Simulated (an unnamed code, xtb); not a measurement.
**Ranking isomers of C3H4F3NO**

7 gas-phase structures of C3H4F3NO, from a drawn sample of its isomers (lower ones may exist). Each was relaxed with GFN2-xTB; where two conformers were screened, the lower at r2SCAN-D4/def2-SVP is listed:

A. `NC(=O)CC(F)(F)F`, a singlet
B. `NC(=O)[C@H](F)C(F)F`, a singlet
C. `[H]/N=C\COC(F)(F)F`, a singlet
D. `[H]/N=C/COC(F)(F)F`, a singlet
E. `CNC(=O)C(F)(F)F`, a singlet
F. `O=CNCC(F)(F)F`, a singlet
G. `[H]/N=C(/C)OC(F)(F)F`, a singlet

**Question.** Make a reasoned guess at their ranking by r2SCAN-D4/def2-SVP single-point energy.

**Answer.** Calculated order at r2SCAN-D4/def2-SVP: A (0.0), F (36.6), E (47.6), B (75.2), G (85.4), C (146.4), D (147.6) kJ/mol. Less than 1 kcal/mol parts C and D, so the order within that pair means little.

Energies above the lowest of each column, in kJ/mol; the last columns are at PBE0-D3(BJ)/def2-SVP geometries and were run for some of them only (a dash: not run or not comparable):

```
structure  GFN2-xTB  HF/STO-3G  r2SCAN-D4/def2-SVP  PBE0-D3(BJ)/def2-SVP  CCSD(T)/def2-SVP + ΔMP2/def2-TZVPP
        A       0.0        0.0                 0.0                   0.0                                 0.0
        F      24.8       19.0                36.6                  36.3                                36.2
        E      28.8       21.8                47.6                  49.9                                53.4
        B      47.3       73.4                75.2                  74.4                                   –
        G      12.6       15.0                85.4                     –                                   –
        C      88.7       54.2               146.4                     –                                   –
        D      93.2       61.4               147.6                     –                                   –
```

Every level run on A puts it lowest or level with the lowest. Some further structures that were screened fall inside this span and aren't listed. Flexible structures stand in one conformer each, not always the lowest. E keeps a small imaginary mode. Frequencies (GFN2-xTB) were run for A, E, F alone. ΔMP2 is the change of the MP2 energy from the smaller to the larger basis.

Over these structures GFN2-xTB departs from r2SCAN-D4/def2-SVP by 23.0 kJ/mol on average once a common shift is removed. The r2SCAN-D4/def2-SVP energy: about 1.7 s on a shared host (unnamed code).

Hardware used for the timed runs behind this: 4 threads of Arm Neoverse V1. The machines were shared with other jobs. The unnamed code was a development build.
